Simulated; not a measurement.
Born–Oppenheimer molecular dynamics of CH8ClNSi (12 atoms, charge 0, multiplicity 1). It starts from a rough guess of a transition structure, not a stationary point.

All numbers below come from an electronic-structure code, UKS LDA/STO-3G.

* ensemble: NVE (velocity Verlet)
* time step: 0.5 fs
* steps asked: 150
* starting velocities drawn for: 100 K
* seed: 210770

First frame:

```xyz
12
Properties=species:S:1:pos:R:3
Si -1.010 0.117 -0.444
C 0.477 -1.086 0.586
H -0.760 0.104 -1.875
H -1.687 1.063 0.429
Cl -2.514 -1.342 -0.406
H 0.921 0.212 0.298
N 0.674 1.402 -0.257
H 0.511 -0.921 1.661
H 1.474 -1.305 0.193
H -0.037 -2.040 0.467
H 1.274 1.616 -1.038
H 0.676 2.180 0.385
```

(1) What does the run give?

(2) What happens to the structure?

(3) How do temperature and energy run in time?

## Answers

(1) The run went to its last step.

```json
{"steps done": "150", "time covered": "75 fs", "mean temperature over the second half": "992 K", "spread of the potential energy over the second half": "30.1 meV per atom", "mean potential energy of the second half above the start": "-96.8 meV per atom"}
```

The conserved energy stayed within 2.4 meV per atom of its start (net change -0.94 meV per atom), so there is no drift, though single steps change it by up to 23 meV in the whole system, a sign of fast motions only just resolved. The system heated up, since it started high on the potential surface and ran downhill. A run of 0.075 ps of so small a system gives no equilibrium averages. The orbitals stay closed-shell, which can raise the energy where a bond breaks towards radicals; this wasn't checked here. Limits of this set-up: minimal basis.

(2) The step under study would form Si1–N7, C2–H6 and break Si1–C2, H6–N7. These pairs go: Si1–N7 2.13 → 2.58 Å, C2–H6 1.40 → 3.17 Å, Si1–C2 2.17 → 1.83 Å, H6–N7 1.34 → 1.13 Å. In the last frame they stand as before the step (other bonds may differ from the relaxed reactants and products). It ends as CH5ClSi + H3N. Pairs count as bonded within 1.25 times the sum of covalent radii (0.12 Å more for H–H). Another seed would give other details.

(3) 
| time (fs) | T (K) | potential energy less start (eV) | conserved less start (meV/atom) |
| --- | --- | --- | --- |
| 0.0 | 100 | 0.000 | 0.00 |
| 3.5 | 850 | -0.990 | -1.77 |
| 7.0 | 1346 | -1.633 | -1.95 |
| 10.5 | 996 | -1.163 | -0.41 |
| 14.0 | 1531 | -1.867 | -1.41 |
| 17.5 | 1559 | -1.898 | -1.00 |
| 21.0 | 966 | -1.124 | -0.44 |
| 24.5 | 897 | -1.030 | 0.01 |
| 28.0 | 996 | -1.162 | -0.25 |
| 31.5 | 970 | -1.132 | -0.56 |
| 35.0 | 1241 | -1.493 | -1.46 |
| 38.5 | 1151 | -1.373 | -1.17 |
| 42.0 | 795 | -0.903 | -0.42 |
| 45.5 | 1371 | -1.663 | -1.60 |
| 49.0 | 1267 | -1.523 | -1.20 |
| 52.5 | 745 | -0.835 | -0.06 |
| 56.0 | 857 | -0.974 | 0.45 |
| 59.5 | 1114 | -1.317 | -0.58 |
| 63.0 | 1277 | -1.534 | -1.02 |
| 66.5 | 728 | -0.814 | -0.21 |
| 70.0 | 363 | -0.341 | -0.03 |
| 73.5 | 1142 | -1.361 | -1.20 |

The run took 7.8 min on 1 thread of Intel(R) Xeon(R) Processor @ 2.50GHz (Skylake/Cascade Lake), on a shared host, peak memory 0.11 GiB.
